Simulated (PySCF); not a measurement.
Species: C5H10ClSi (doublet state).
Atom-mapped SMILES: `[CH3:1][C:2]1[CH2:3][C@H:4]([CH2:5][Cl:6])[SiH2:7]1` (hydrogens: H8, H9, H10 on C1; H11, H12 on C3; H13 on C4; H14, H15 on C5; H16, H17 on Si7)

Cartesian coordinates in Å at the GFN2-xTB level; atoms count from 1:
```xyz
17
C5H10ClSi angstrom
C      2.4918    0.5374    0.3183
C      1.1460    0.0026    0.0249
C      0.0463    0.7705   -0.6358
C     -1.0482   -0.3184   -0.5896
C     -2.2411    0.0499    0.2431
Cl    -3.1692    1.4107   -0.4882
Si     0.1755   -1.5592    0.2491
H      2.9186    1.0208   -0.5639
H      2.4407    1.3036    1.0987
H      3.1636   -0.2482    0.6556
H     -0.2344    1.6795   -0.0945
H      0.2980    1.0846   -1.6534
H     -1.3846   -0.6014   -1.5867
H     -1.9504    0.3909    1.2361
H     -2.9441   -0.7781    0.3307
H     -0.2096   -1.9918    1.5972
H      0.4940   -2.7415   -0.5575
```

The hyperfine couplings belong to this conformer and change with its torsions.

Theory: UKS B3LYP, pcH-1 on C Cl H Si, non-relativistic, mean-field spin-orbit, GIAO in PySCF. The structure is a single GFN2-xTB conformer in the gas phase; no vibrational or solvent corrections. The geometry wasn't refined by DFT: couplings that depend on bond lengths, twists or pyramidal angles can differ widely from those at the functional's own minimum.

Question: How many α and β electrons are there, and what is ⟨S²⟩ of the pure spin state?

Answer: Nα = 36, Nβ = 35 (71 in all), and S(S+1) = 0.75 for S = 1/2.

Mulliken spin populations, one withheld:

```tsv
atom	bound to	population
C1	C2, H8, H9, H10	-0.0716
C2	C1, C3, Si7	+0.9383
C3	C2, C4, H11, H12	?
C4	C3, C5, Si7, H13	+0.0066
C5	C4, Cl6, H14, H15	0.0000
Cl6	C5	+0.0012
Si7	C4, C2, H16, H17	-0.0281
H8	C1	+0.0340
H9	C1	+0.0486
H10	C1	+0.0029
H11	C3	+0.0470
H12	C3	+0.0491
H13	C4	+0.0004
H14	C5	-0.0003
H15	C5	+0.0001
H16	Si7	+0.0305
H17	Si7	+0.0318
```

Question: Complete the table.

Answer: 1 − (1.0905) gives -0.091, since all populations sum to 2S.

Question: How is the spin shared among the elements?

Answer: Carbon +0.78, hydrogen +0.24, chlorine 0.00, silicon -0.03. The positive populations sum to 1.19, the negative ones to -0.19.

Question: The run gives ⟨S²⟩ = 0.7541. What does that say of the overlap of α and β orbitals, and of the weight of higher spin?

Answer: Σ|⟨iα|jβ⟩|² over occupied orbitals = Nβ − [⟨S²⟩ − S(S+1)] = 35 − 0.0041 = 34.9959. If the quartet state (S + 1) were the only admixture, its weight would be 0.0041/(2S + 2) = 0.14 %. For Kohn–Sham this describes the determinant of the orbitals, not the true wave function.

Question: What Fermi-contact NMR shifts do the couplings of C1, C3, C4, C5, Si7, H13, H16 imply at 250 K (Curie law, g = gₑ)?

Answer: δ = a_FC·h·gₑ μB S(S+1)/(3 g_N μN kT), with k/h = 20836.6 MHz/K:

```csv
nuclei,isotope,a_FC (MHz),g_N,contact shift (ppm)
C1,13C,-28.67,1.4048,-3601
C3,13C,-30.68,1.4048,-3854
C4,13C,1.12,1.4048,+141
C5,13C,-2.47,1.4048,-310
Si7,29Si,48.73,-1.1106,-7742
H13,1H,-1.01,5.5857,-32
H16,1H,54.23,5.5857,+1713
```

The sign follows the spin density at the nucleus: positive density means a positive shift.

β density exceeds α density at some nuclei, such as Si7 (-0.0548), C3 (-0.0273) and C1 (-0.0255), spin density in bohr⁻³. In a single determinant that takes different orbitals for the two spins, that is spin polarisation.

Cost: the PySCF run behind this (17 atoms in its input) took 86 s (wall time) on one thread of Arm Neoverse V2, with a peak memory of 0.96 GiB. The host was shared, so the time is rough.
